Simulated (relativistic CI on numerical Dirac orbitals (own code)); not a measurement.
Ra¹¹⁺: sensitivity of the levels to the model

Base calculation: Dirac-Coulomb-Breit CI, separate exchange-only KLI orbitals for each configuration, QED by a radiative potential, unscaled Slater integrals.

Configuration list (outside the closed core [Kr] 4d10 4f14): 5s²5p⁶5d⁹, 5s²5p⁶5d⁸6s, 5s²5p⁶5d⁸5f, 5s²5p⁵5d¹⁰, 5s²5p⁶5d⁸6p, 5s²5p⁶5d⁸5g, 5s²5p⁶5d⁷6s6p, 5s²5p⁶5d⁷5f6s, 5s5p⁶5d¹⁰, 5s²5p⁵5d⁹5f, 5s²5p⁶5d⁸6d, 5s²5p⁶5d⁸7s, 5s²5p⁶5d⁸7p, 5s²5p⁶5d⁸6f, 5s²5p⁵5d⁹5g, 5s²5p⁵5d⁹6s, 5s5p⁶5d⁹5f, 5s²5p⁶5d⁷5g6p, 5s²5p⁶5d⁸8p, 5s²5p⁶5d⁸7f, 5s²5p⁶5d⁸8f, 5s²5p⁵5d⁹6d, 5s²5p⁵5d⁹7s, 5s5p⁶5d⁸6s6p, 5s²5p⁶5d⁷6s², 5s²5p⁶5d⁶5f6s², 5s²5p⁶5d⁶6s²6p, 5s²5p⁶5d⁶5g6s². Double excitations out of closed p, d and f shells are left out; levels of such configurations are missing from the list, as are those of other unlisted configurations, and high levels can miss mixing partners.

The lowest level and the first level of each name with at least 55 % of one term (blank where a level has no safe partner in the second run):

```tsv
Level	Base (cm⁻¹)	Shift (cm⁻¹)
5s²5p⁶5d⁹ ²D5/2	0	0
5s²5p⁶5d⁹ ²D3/2	48057	-2
5s²5p⁶5d⁸6s ⁴F9/2	417275	+6565
5s²5p⁶5d⁸6s ⁴P1/2	462435	+6568
5s²5p⁶5d⁸6s ⁴F7/2	466566	+6566
5s²5p⁶5d⁸6s ⁴F5/2	466634	+6566
5s²5p⁶5d⁸6s ⁴P3/2	479491	+6567
5s²5p⁶5d⁸6s ²G9/2	491460	+6568
5s²5p⁶5d⁸6s ²G7/2	493111	+6569
5s²5p⁶5d⁸6s ²P1/2	494629	+6572
5s²5p⁶5d⁸6s ²S1/2	565031	+6570
5s²5p⁶5d⁸6p ⁴G°7/2	613219	+8630
5s²5p⁶5d⁸6p ⁴P°1/2	627644	+8584
5s²5p⁶5d⁸6p ²H°9/2	636398	+8611
```

At this charge transitions that keep the count of f electrons are usually good to a few per cent. Terms inside the open d or f shell come out 10 to 20 % too wide with unscaled integrals. Levels and lines within the n = 5 or 6 shells can be off by up to 10 % or somewhat more, and those that change n by about 2 %, since core polarisation is missing. Levels that differ in their count of f electrons can be misplaced by several ten thousand cm⁻¹, since the correlation energy of f electrons is missing or only estimated; rates across such gaps can be off by orders of magnitude.

Q: One thing was changed in a second run, which moved the levels as shown. Which?
A. QED terms removed
B. configuration mixing switched off
C. only the first 3 configurations
D. Breit term removed
E. P86 correlation estimate

A: E. P86 correlation estimate. A correlation estimate moves all levels of a configuration together before mixing; mixed levels move by a weighted share.

LS names give the leading component of a level, which can be under half, so a name can repeat, a term be missing and a line seem to break the LS rules.

Of two timed runs behind this, the shorter took 7.6 s of wall time and the longer 7.7 s, on one thread of Intel Xeon Platinum 8488C (Sapphire Rapids). The hosts were shared, so the times are rough.
